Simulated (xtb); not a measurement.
xtb input (GFN2-xTB):

```bash
xtb mol.xyz --gfn 2 --ohess tight --chrg 0 --uhf 1
```
mol.xyz:
```
3

Au    -0.92306935    -1.00742736    -0.86415522
O      0.97211899     0.49054673     0.71818911
C      0.00787892     0.50740967     0.09471991
```

Output:

```
-----------------------------------------------------------
     |                   =====================                   |
     |                           x T B                           |
     |                   =====================                   |
     |                         S. Grimme                         |
     |          Mulliken Center for Theoretical Chemistry        |
     |                    University of Bonn                     |
      -----------------------------------------------------------

   xtb is free software: you can redistribute it and/or modify it under
   the terms of the GNU Lesser General Public License as published by
   the Free Software Foundation, either version 3 of the License, or
   (at your option) any later version.

   xtb is distributed in the hope that it will be useful,
   but WITHOUT ANY WARRANTY; without even the implied warranty of
   MERCHANTABILITY or FITNESS FOR A PARTICULAR PURPOSE.  See the
   GNU Lesser General Public License for more details.

   Cite this work as:
   * C. Bannwarth, E. Caldeweyher, S. Ehlert, A. Hansen, P. Pracht,
     J. Seibert, S. Spicher, S. Grimme, WIREs Comput. Mol. Sci., 2020, 11,
     e01493. DOI: 10.1002/wcms.1493

   for GFN2-xTB:
   * C. Bannwarth, S. Ehlert and S. Grimme., J. Chem. Theory Comput., 2019,
     15, 1652-1671. DOI: 10.1021/acs.jctc.8b01176
   for GFN1-xTB:
   * S. Grimme, C. Bannwarth, P. Shushkov, J. Chem. Theory Comput., 2017,
     13, 1989-2009. DOI: 10.1021/acs.jctc.7b00118
   for GFN0-xTB:
   * P. Pracht, E. Caldeweyher, S. Ehlert, S. Grimme, ChemRxiv, 2019, preprint.
     DOI: 10.26434/chemrxiv.8326202.v1
   for GFN-FF:
   * S. Spicher and S. Grimme, Angew. Chem. Int. Ed., 2020, 59, 15665-15673.
     DOI: 10.1002/anie.202004239

   for ALPB and GBSA implicit solvation:
   * S. Ehlert, M. Stahn, S. Spicher, S. Grimme, J. Chem. Theory Comput.,
     2021, 17, 4250-4261. DOI: 10.1021/acs.jctc.1c00471

   for ddCOSMO and CPCM-X implicit solvation:
   * M. Stahn, S. Ehlert, S. Grimme, J. Phys. Chem. A,
     2023, XX, XXXX-XXXX. DOI: 10.1021/acs.jpca.3c04382

   for DFT-D4:
   * E. Caldeweyher, C. Bannwarth and S. Grimme, J. Chem. Phys., 2017,
     147, 034112. DOI: 10.1063/1.4993215
   * E. Caldeweyher, S. Ehlert, A. Hansen, H. Neugebauer, S. Spicher,
     C. Bannwarth and S. Grimme, J. Chem. Phys., 2019, 150, 154122.
     DOI: 10.1063/1.5090222
   * E. Caldeweyher, J.-M. Mewes, S. Ehlert and S. Grimme, Phys. Chem. Chem. Phys.
     2020, 22, 8499-8512. DOI: 10.1039/D0CP00502A

   for sTDA-xTB:
   * S. Grimme and C. Bannwarth, J. Chem. Phys., 2016, 145, 054103.
     DOI: 10.1063/1.4959605

   in the mass-spec context:
   * V. Asgeirsson, C. Bauer and S. Grimme, Chem. Sci., 2017, 8, 4879.
[...]
                 x           y           z       tot (Debye)
 q only:       -0.644      -0.444      -0.523
   full:       -0.567      -0.718      -0.536       2.695
molecular quadrupole (traceless):
                xx          xy          yy          xz          yz          zz
 q only:       -0.463       0.301       0.538      -0.074       0.395      -0.075
  q+dip:       -0.772       1.210       0.898       0.203       1.191      -0.127
   full:       -1.087       1.457       0.858      -0.462       1.156       0.229

           -------------------------------------------------
          |                Geometry Summary                 |
           -------------------------------------------------

      molecular mass/u    :      224.9767096
   center of mass at/Å    :       -0.7325096      -0.8253229      -0.6977043
  moments of inertia/u·Å² :        0.3931455E+01   0.1567417E+03   0.1606732E+03
rotational constants/cm⁻¹ :        0.4287887E+01   0.1075504E+00   0.1049188E+00

 * 1 selected distances

     #   Z          #   Z                                           value/Å
     2   8 O        3   6 C                                       1.1698067 (max)

 * 1 distinct bonds (by element types)

   Z      Z             #   av. dist./Å        max./Å        min./Å
   6 C    8 O           1     1.1698067     1.1698067     1.1698067

           -------------------------------------------------
          |               Frequency Printout                |
           -------------------------------------------------
 projected vibrational frequencies (cm⁻¹)
eigval :       -0.00    -0.00    -0.00     0.00     0.00     0.00
eigval :      241.68   413.12  1900.26
 reduced masses (amu)
   1: 29.48   2: 71.02   3:196.91   4:192.32   5:103.03   6: 16.97   7: 34.08   8: 17.36
   9: 13.74
 IR intensities (km·mol⁻¹)
   1:  1.20   2:  0.81   3:  0.30   4:  0.31   5:  0.04   6:  2.36   7:  0.62   8: 17.14
   9:952.36
 Raman intensities (Ä⁴*amu⁻¹)
   1:  0.00   2:  0.00   3:  0.00   4:  0.00   5:  0.00   6:  0.00   7:  0.00   8:  0.00
   9:  0.00
 output can be read by thermo (or use thermo option).
 writing <g98.out> molden fake output.
 recommended (thermochemical) frequency scaling factor: 1.0
           -------------------------------------------------
          |             Thermodynamic Functions             |
           -------------------------------------------------

cs  symmetry found (for desy threshold:  0.10E+00) used in thermo

          ...................................................
          :                      SETUP                      :
          :.................................................:
          :  # frequencies                           3      :
          :  # imaginary freq.                       0      :
          :  linear?                             false      :
          :  only rotor calc.                    false      :
          :  symmetry                               cs      :
          :  rotational number                       1      :
          :  scaling factor                  1.0000000      :
          :  rotor cutoff                   50.0000000 cm⁻¹ :
          :  imag. cutoff                  -20.0000000 cm⁻¹ :
          :.................................................:

    mode    ω/cm⁻¹     T·S(HO)/kcal·mol⁻¹    T·S(FR)/kcal·mol⁻¹   T·S(vib)
   ------------------------------------------------------------------------
       1    241.68    -0.53384 ( 99.82%)    -0.58961 (  0.18%)    -0.53394
   ------------------------------------------------------------------------

   temp. (K)  partition function   enthalpy   heat capacity  entropy
                                   cal/mol     cal/K/mol   cal/K/mol   J/K/mol
Note: The following floating-point exceptions are signalling: IEEE_DENORMAL
normal termination of xtb
 298.15  VIB   1.68                  499.503      3.234      2.709
         ROT  0.240E+05              888.752      2.981     23.027
         INT  0.404E+05             1388.256      6.215     25.736
         TR   0.326E+28             1481.254      4.968     42.116
         TOT                        2869.5095    11.1832    67.8517   283.8914

       T/K    H(0)-H(T)+PV         H(T)/Eh          T*S/Eh         G(T)/Eh
   ------------------------------------------------------------------------
    298.15    0.457285E-02    0.103937E-01    0.322385E-01   -0.218448E-01
   ------------------------------------------------------------------------

         :::::::::::::::::::::::::::::::::::::::::::::::::::::
         ::                  THERMODYNAMIC                  ::
         :::::::::::::::::::::::::::::::::::::::::::::::::::::
         :: total free energy          -9.986083217185 Eh   ::
         ::.................................................::
         :: total energy               -9.964238405279 Eh   ::
         :: zero point energy           0.005820852941 Eh   ::
         :: G(RRHO) w/o ZPVE           -0.027665664847 Eh   ::
         :: G(RRHO) contrib.           -0.021844811906 Eh   ::
         :::::::::::::::::::::::::::::::::::::::::::::::::::::

optimized geometry written to: xtbopt.xyz

           -------------------------------------------------
          | TOTAL ENERGY               -9.964238405279 Eh   |
          | TOTAL ENTHALPY             -9.953844697800 Eh   |
          | TOTAL FREE ENERGY          -9.986083217185 Eh   |
          | GRADIENT NORM               0.000146914728 Eh/α |
          | HOMO-LUMO GAP               1.292328776758 eV   |
           -------------------------------------------------

------------------------------------------------------------------------
------------------------------------------------------------------------
 total:
 SCF:
 ANC optimizer:
 analytical hessian:
```
